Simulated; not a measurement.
Results of a calculation; reference values are marked as such.
Species: S3+. Configuration: [Ne] 3s2 3p1.

Level of theory: non-relativistic Kohn-Sham, XLYP, spin-polarised, spherical densities, point nucleus; open shells are filled with parallel spins first (a radial shooting solver on a logarithmic mesh with Libxc functionals).

Energy parts (eV):
| part | energy |
|---|---|
| total | -10768.859 |
| kinetic | 10756.985 |
| electron-nucleus | -25090.768 |
| Hartree | 4234.673 |
| exchange-correlation | -669.750 |

Orbitals (lengths in bohr, moments of r in powers of bohr; <r^-3> diverges for s and p1/2; r(90%) holds 90 % of the orbital's charge):
| orbital | occ. | eigenvalue (eV) | <1/r> | r(90%) | <r^2> | <r^-3> |
|---|---|---|---|---|---|---|
| 1s up | 1 | -2443.050 | 15.56 | 0.174 | 0.01272 | - |
| 1s down | 1 | -2442.849 | 15.56 | 0.174 | 0.01272 | - |
| 2s up | 1 | -252.0858 | 3.051 | 0.753 | 0.2744 | - |
| 2s down | 1 | -251.8896 | 3.051 | 0.752 | 0.2742 | - |
| 2p up | 3 | -198.5239 | 2.962 | 0.735 | 0.2435 | 81.07 |
| 2p down | 3 | -198.2518 | 2.962 | 0.735 | 0.2433 | 81.02 |
| 3s up | 1 | -52.6952 | 0.9088 | 2.25 | 2.645 | - |
| 3s down | 1 | -51.1274 | 0.9089 | 2.27 | 2.669 | - |
| 3p up | 1 | -40.8790 | 0.8160 | 2.51 | 3.188 | 8.668 |
| 3p down | 0 | -39.3810 | 0.8113 | 2.54 | 3.259 | 8.614 |

The highest occupied level is 3p up at -40.879 eV. Spin moment in Bohr magnetons: 1. Virial ratio -V/T = 2.00110. For comparison, the ionisation energy in NIST's Atomic Spectra Database is 47.22 eV (semi-empirical). In exact Kohn-Sham theory the highest level is minus the ionisation energy, but local and semilocal functionals leave it too shallow, through self-interaction and a potential that decays too fast; potentials with the right tail come closer. The electron density at the nucleus is 2683 e/bohr^3. The density falls to 0.001 e/bohr^3 at r = 3.11 bohr.

The run behind this took 0.17 s on one thread of Arm Neoverse N1. The host was shared, so the time is rough.
